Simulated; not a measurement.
Consider the formal exchange of groups at the Sn–O bond: `SC[O][SnH3]` + `CSC=O` → `C[S][SnH3]` + `O=COCS`.

Isolated molecules relaxed with PBE0-D4/def2-TZVP; ΔE leaves out vibrations. CCSD(T)/CBS is the MP2 limit (def2-TZVPP, def2-QZVPP) plus CCSD(T) − MP2 in def2-TZVPP, frozen cores. Elements past krypton have def2 core potentials. For Sn outer-core shells are correlated without core-valence functions, which leaves a few kJ/mol of doubt a bond. One conformer a species, not always the lowest.

```csv
species,MP2/CBS(def2) energy (Eh)
`SC[O][SnH3]`,-728.54336
`CSC=O`,-551.38459
`C[S][SnH3]`,-653.39684
`O=COCS`,-626.54483
```

Q: Work out ΔE.

A: ΔE = (-653.39684) + (-626.54483) − (-728.54336) − (-551.38459) = -0.01372 Eh = -36.0 kJ/mol. CCSD(T)/CBS gives -38.3 kJ/mol.

Largest T1 diagnostic among the species: 0.016.

The D4 term adds +4.4 kJ/mol with B3LYP and +2.1 kJ/mol with PBE0; it sums over pairs of atoms, weighted by their polarisabilities, and B3LYP, whose exchange is more repulsive, gets the larger term. In def2-TZVPP, CCSD(T) changes the Hartree–Fock value by +23.0 kJ/mol (the triples alone add +5.2 kJ/mol) and MP2 changes it by +25.2 kJ/mol.

B3LYP here is the variant with VWN-RPA as its local correlation; programs differ in this.

Wall-clock times of runs on species here (8 to 10 atoms): PBE0-D4/def2-TZVPP single point (4 runs), 2.6 to 4.6 s each on 2 to 4 threads; PBE0-D4/def2-TZVP vibrational analysis (3 runs), 93 s to 3 min each on 2 threads. The processor was Arm Neoverse V1 (where recorded). Some hosts were shared, and the program was a development build.
